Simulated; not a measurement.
Values are calculated unless marked as measured or tabulated.
Species: Te. Configuration: [Kr] 4d10 5s2 5p4. Level of theory: scalar-relativistic Kohn-Sham, XLYP, spin-polarised, spherical densities, point nucleus; open shells are filled with parallel spins first (spin-orbit coupling, left out, can overturn this in heavy ions) (a radial shooting solver on a logarithmic mesh with Libxc functionals).

Unscreened Slater integrals over Kohn-Sham orbitals (eV). They are taken over the spin-up orbitals.

integral     value
F0(5p,5p)   9.2733
F2(5p,5p)   4.8797
F0(5p,5s)   10.288
G1(5p,5s)   6.5712
F0(5p,4d)   11.848
F2(5p,4d)   2.9900
G1(5p,4d)  0.93953
G3(5p,4d)  0.84558
F0(5s,5s)   11.786
F0(5s,4d)   14.528
G2(5s,4d)   1.7966
F0(4d,4d)   25.261
F2(4d,4d)   12.725
F4(4d,4d)   8.4132

Derived for the open shells (J is the average intra-shell exchange parameter used in DFT+U). 5p: J = F2/5 = 0.9759 eV.

Timing: the run behind this took 0.31 s of wall time on one thread (processor not recorded).
